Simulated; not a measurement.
Mo, 42 electrons, occupied as [Kr] 4d4 5s1 4f1 (not the ground configuration).

Calculated with a radial shooting solver on a logarithmic mesh with Libxc functionals: Dirac Kohn-Sham, Wu-Cohen GGA, spin-unpolarised, spherical densities, finite nucleus; open shells are shared between the two j in proportion to 2j + 1; Fermi nuclear charge, rms radius 4.4091 fm.

Energy parts (hartree):
total: -4048.25528
kinetic: 4197.60112
electron-nucleus: -9769.68992
Hartree: 1646.60774
exchange-correlation: -122.77423

Orbitals (lengths in bohr, moments of r in powers of bohr; r(max) is where P^2 peaks; r(90%) holds 90 % of the orbital's charge):
\begin{tabular}{lrrrrr}
orbital & occ. & eigenvalue (hartree) & r(90%) & r(max) & small-component weight \\ \hline
1s1/2 & 2 & -728.2840 & 0.0630 & 0.02288 & 2.35e-02 \\
2s1/2 & 2 & -103.1066 & 0.237 & 0.1297 & 4.81e-03 \\
2p1/2 & 2 & -94.90309 & 0.214 & 0.1009 & 4.82e-03 \\
2p3/2 & 4 & -90.98657 & 0.220 & 0.1047 & 4.66e-03 \\
3s1/2 & 2 & -17.80172 & 0.634 & 0.3839 & 1.28e-03 \\
3p1/2 & 2 & -14.67816 & 0.641 & 0.3710 & 1.23e-03 \\
3p3/2 & 4 & -14.03324 & 0.656 & 0.3803 & 1.19e-03 \\
3d3/2 & 4 & -8.50258 & 0.661 & 0.3208 & 1.07e-03 \\
3d5/2 & 6 & -8.38048 & 0.666 & 0.3236 & 1.06e-03 \\
4s1/2 & 2 & -2.66801 & 1.61 & 0.9875 & 2.92e-04 \\
4p1/2 & 2 & -1.77697 & 1.79 & 1.052 & 2.45e-04 \\
4p3/2 & 4 & -1.68393 & 1.84 & 1.077 & 2.35e-04 \\
4d3/2 & 1.6 & -0.41145 & 2.86 & 1.349 & 1.22e-04 \\
4d5/2 & 2.4 & -0.40271 & 2.89 & 1.361 & 1.19e-04 \\
4f5/2 & 0.428571 & -0.01558 & 23.8 & 17.07 & 8.91e-07 \\
4f7/2 & 0.571429 & -0.01558 & 23.8 & 17.07 & 8.91e-07 \\
5s1/2 & 1 & -0.34102 & 4.57 & 2.715 & 4.18e-05 \\
\end{tabular}

The highest occupied level is 4f7/2 at -0.424 eV. The electron density at the nucleus is 9.08e+04 e/bohr^3.

Empty levels of this run are not shown, since the potential may be unsettled where no density lies.

The run behind this took 0.25 s of wall time on one thread of Arm Neoverse V2. The host was shared with other jobs, which can slow a run.
